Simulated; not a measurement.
`[SiH3]N[CH2][GeH3]` → `N[CH2][GeH3]` + `[SiH2]` at 700 K and 1 bar (silylene loss).

Gas-phase electronic energies from the program, PBE0-D4/def2-TZVP geometries. CBS: MP2 limit from def2 TZ/QZ plus the TZ coupled-cluster correction, frozen cores. This one scheme is used for every species. For Ge outer-core shells are correlated without core-valence functions, which leaves a few kJ/mol of doubt a bond. Scalar relativity is left out up to krypton. Each species was taken in one conformer, which may not be the lowest.

```tsv
species	CCSD(T)/CBS energy (Eh)	H − E (kJ/mol)	S (J/(mol·K))
`[SiH3]N[CH2][GeH3]`	-2463.35379	333.3	508.4
`N[CH2][GeH3]`	-2173.05667	269.6	407.9
`[SiH2]`	-290.19011	56.3	240.4
```

H − E and S are ideal-gas, rigid-rotor, harmonic terms from PBE0-D4/def2-TZVP, for one conformer and one mirror image of each species. 1 Eh = 2625.50 kJ/mol, R = 8.31446 J/(mol·K).

**Question.** By hand: ΔE, ΔH, ΔS and ΔG.

**Answer.** ΔE = (-2173.05667) + (-290.19011) − (-2463.35379) = 0.10701 Eh = 281.0 kJ/mol. Δ(H − E) = 269.6 + 56.3 − 333.3 = -7.4, so ΔH = 273.6 kJ/mol. ΔS = 407.9 + 240.4 − 508.4 = 139.9 J/(mol·K). ΔG = 273.6 − 700 × (139.9)/1000 = 175.7 kJ/mol.

**Question.** By hand: the equilibrium constant, and the temperature at which ΔG would vanish if ΔH and ΔS stayed fixed.

**Answer.** log₁₀ K = −ΔG/(RT ln 10) = -13.1. ΔG = 0 at ΔH/ΔS = 1956 K.

The number of gas molecules changes by +1, which sets the sign of ΔS. A doubt of 5 kJ/mol in ΔE shifts log₁₀ K by 0.4 here. Other conformers and mirror images would add mixing entropy, several J/(mol·K) or more a flexible species. Modes under 60 cm⁻¹, often nearly free rotors, make the harmonic entropy too high. These are equilibria of isolated gas molecules and say nothing of rates. Largest T1 diagnostic: 0.014 (customary marks: 0.02 for closed shells, 0.045 for open ones).

Wall-clock times of runs on species here (3 to 13 atoms): PBE0-D4/def2-TZVP relaxation (3 runs), 1.3 to 52 s each; PBE0-D4/def2-TZVP vibrational analysis (3 runs), 0.9 s to 2.3 min each. They ran on 2 to 4 threads of Arm Neoverse V1 or Intel Xeon Platinum 8488C (where recorded). Some hosts were shared with other jobs. The program was a development build.
